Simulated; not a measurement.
One group Y is varied and pulled off as a radical: nanodot Si35H35(Y), monohydride site nearest the centre. Isolated molecules, 0 K electronic values unless said otherwise. Each species was relaxed from one start; no search for lower structures was made at this level. Strings in code marks are SMILES.

Level of theory: PBE0-D3(BJ)/def2-SVP // PBE-D3(BJ)/def2-SVP.

```
species                                                                                      LUMO (eV)  dipole moment (D)  HOMO (eV)
-------------------------------------------------------------------------------------------  ---------  -----------------  ---------
Y = ethyl (nanodot Si35H35(ethyl), monohydride site nearest the centre)                          -1.77               1.13      -6.97
Y = vinyl                                                                                        -1.77               0.97      -6.94
Y = allyl                                                                                        -1.78                  –      -6.90
Y = trifluoromethyl (nanodot Si35H35(trifluoromethyl), monohydride site nearest the centre)      -1.91               1.93      -7.10
```
